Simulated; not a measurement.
Consider the hydrogenolysis of a C–Si bond: `O=C([SiH3])[SeH]` + H₂ → `O=C[SeH]` + SiH₄.

Program: an electronic-structure code. Geometries: PBE0-D4/def2-TZVP. ΔE: electronic, gas phase. CCSD(T)/CBS is the MP2 limit (def2-TZVPP, def2-QZVPP) plus CCSD(T) − MP2 in def2-TZVPP, frozen cores. This one scheme is used for every species. DFT in def2-TZVPP. B3LYP here is the variant with VWN-RPA as its local correlation; programs differ in this. For Se outer-core shells are correlated without core-valence functions, which leaves a few kJ/mol of doubt a bond. Scalar relativity is left out up to krypton. One conformer a species, not always the lowest.

`O=C([SiH3])[SeH]`:

Cartesian coordinates in Å:
```
O 1.028 0.884 1.642
C 0.761 0.459 0.557
Si -0.965 -0.310 0.187
Se 2.102 0.533 -0.867
H -1.070 -0.702 -1.240
H -1.105 -1.495 1.066
H -1.979 0.716 0.527
H 1.229 -0.085 -1.872
```

H₂:

```xyz
2

H     0.079    0.044    0.362
H    -0.079   -0.044   -0.362
```

`O=C[SeH]`:

Z-matrix (Å, degrees):
```
C
O 1 1.189
Se 1 1.928 2 123.0
H 1 1.105 2 124.0 3 -180.0
H 3 1.469 1 93.4 2 179.9
```

SiH₄:

Z-matrix (Å, degrees):
```
Si
H 1 1.485
H 1 1.485 2 109.5
H 1 1.485 2 109.5 3 -120.0
H 1 1.485 2 109.5 3 120.0
```

```tsv
level	ΔE (kJ/mol)	difference from CCSD(T)/CBS
r2SCAN-D4	-25.4	1.3
PBE0-D4	-30.1	-3.4
B3LYP-D4	-28.2	-1.5
ωB97M-V	-31.8	-5.1
B2PLYP	-34.6	-7.9
PBE	-28.8	-2.1
r2SCAN	-27.1	-0.4
PBE0	-36.1	-9.4
B3LYP	-39.4	-12.7
HF/def2-TZVPP	-61.7	-35.0
MP2/def2-TZVPP	-26.9	-0.2
SCS-MP2/def2-TZVPP	-33.7	-7.0
CCSD(T)/def2-TZVPP	-32.3	-5.6
HF/def2-QZVPP	-61.2	-34.5
MP2/def2-QZVPP	-23.5	3.2
HF/CBS(def2)	-61.2	-34.5
CCSD(T)/CBS	-26.7	0
```

Largest T1 diagnostic among the species: 0.015.

From PBE to PBE0 (25 % exact exchange), in def2-TZVPP and without D4, ΔE moves by −7.3 kJ/mol. In def2-TZVPP, CCSD(T) changes the Hartree–Fock value by +29.4 kJ/mol (the triples alone add +7.0 kJ/mol) and MP2 changes it by +34.8 kJ/mol. The D4 term adds +11.2 kJ/mol with B3LYP and +6.0 kJ/mol with PBE0; it sums over pairs of atoms, weighted by their polarisabilities, and B3LYP, whose exchange is more repulsive, gets the larger term.

CCSD(T)/CBS has its own doubt, a few kJ/mol and more with outer-core shells, so smaller differences from it don't rank the levels.

Wall-clock times of runs on species here (2 to 8 atoms): PBE0-D4/def2-TZVPP single point (4 runs), 0.05 to 2.9 s each on 2 to 4 threads; B3LYP-D4/def2-TZVPP single point (4 runs), 0.1 to 3.7 s each on 2 to 4 threads; wB97M-V/def2-TZVPP single point (4 runs), 0.15 to 12 s each on 2 to 4 threads; CCSD(T)/def2-QZVPP single point (2 runs), 0.15 to 12 s each on 2 threads; PBE0-D4/def2-TZVP relaxation (4 runs), 0.15 to 23 s each on 2 to 4 threads; CCSD(T)/def2-TZVPP single point (4 runs), 0.1 to 86 s each on 2 to 4 threads. They ran on Arm Neoverse N1 or Arm Neoverse V1 (where recorded). Some hosts were shared with other jobs. The program was a development build.
